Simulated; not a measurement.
The radium ion Ra37+, configuration [Kr] 4d9.75 4f5 5p0.25 (fractional occupations, a model configuration).

Calculated with a radial shooting solver on a logarithmic mesh with Libxc functionals: Dirac Kohn-Sham, PBE, spin-unpolarised, spherical densities, finite nucleus; open shells fill j = l - 1/2 first; Fermi nuclear charge, rms radius 5.7211 fm.

Energy parts (eV):
| part | energy |
|---|---|
| total | -660366.47 |
| kinetic | 794006.45 |
| electron-nucleus | -1615296.08 |
| Hartree | 171355.04 |
| exchange-correlation | -10431.87 |

Orbitals (lengths in bohr, moments of r in powers of bohr; <r^-3> diverges for s and p1/2; r(90%) holds 90 % of the orbital's charge):
orbital  occ.  eigenvalue (eV)      <r>  <r^-3>      <r^2>  r(90%)  small-component weight
1s1/2       2        -105332.8  0.01457       -  0.0002965  0.0269                1.15e-01
2s1/2       2        -20505.23  0.06046       -   0.004398  0.0953                2.68e-02
2p1/2       2        -19810.92  0.04921       -   0.003055  0.0829                2.70e-02
2p3/2       4        -16735.38  0.05889   30090   0.004226  0.0957                2.32e-02
3s1/2       2        -6142.501   0.1567       -    0.02822   0.231                9.22e-03
3p1/2       2        -5826.570   0.1475       -    0.02544   0.223                9.17e-03
3p3/2       4        -5120.195   0.1646    7402    0.03147   0.246                8.08e-03
3d3/2       4        -4609.782   0.1423    1308    0.02373   0.221                7.95e-03
3d5/2       6        -4463.092   0.1474    1033    0.02533   0.227                7.67e-03
4s1/2       2        -2459.795   0.3297       -     0.1226   0.470                3.60e-03
4p1/2       2        -2318.596   0.3268       -     0.1213   0.471                3.52e-03
4p3/2       4        -2115.575   0.3559    2179     0.1435   0.510                3.15e-03
4d3/2       4        -1889.037   0.3474   371.6     0.1384   0.509                2.98e-03
4d5/2    5.75        -1848.709   0.3557   288.7     0.1448   0.520                2.88e-03
4f5/2       5        -1564.739   0.3307   74.95     0.1249   0.498                2.60e-03
4f7/2       0        -1553.298   0.3343   71.00     0.1275   0.502                2.56e-03
5p1/2    0.25        -1229.061   0.6074       -     0.4131   0.849                1.61e-03
5p3/2       0        -1153.728   0.6472   829.1     0.4687   0.902                1.49e-03

The highest occupied level is 5p1/2 at -1229.1 eV. The configuration is held as typed, so some empty levels lie below it. Summed over all electrons, <r^2> = 3.688 bohr^2, which gives a Langevin (diamagnetic) susceptibility term of -2.92 x 10^-6 cm^3/mol. The density falls to 0.001 e/bohr^3 at r = 1.14 bohr. The electron density at the nucleus is 4.429e+06 e/bohr^3.

The run behind this needed 0.16 s of wall time on one thread (processor not recorded).
